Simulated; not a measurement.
The hafnium ion Hf2+, configuration [Kr] 4d10 4f14 5s1.75 5p6 5d2 6s0.25 (fractional occupations, a model configuration). Calculated with a radial shooting solver on a logarithmic mesh with Libxc functionals: Dirac Kohn-Sham, exchange-only LDA, spin-unpolarised, spherical densities, finite nucleus; open shells fill j = l - 1/2 first; Fermi nuclear charge, rms radius 5.347 fm.

Spin-orbit splittings of the eigenvalues, e(l+1/2) - e(l-1/2), with zeta = 2 splitting/(2l+1) and mean radii in bohr:

shell  occ.  splitting (eV)  zeta (eV)  <r> j=l-1/2  <r> j=l+1/2
2p        6            1190      793.6      0.06614      0.07387
3p        6           255.0      170.0       0.1982       0.2126
3d       10           55.67      22.27       0.1864       0.1908
4p        6           58.58      39.05       0.4747       0.5079
4d       10           10.73      4.291       0.5288       0.5404
4f       14           1.749     0.4998       0.6689       0.6814
5p        6           7.928      5.285        1.261        1.369
5d        2          0.5917     0.2367        2.070        2.132

Timing: the calculation behind this took 0.22 s of wall time on one thread (processor not recorded).
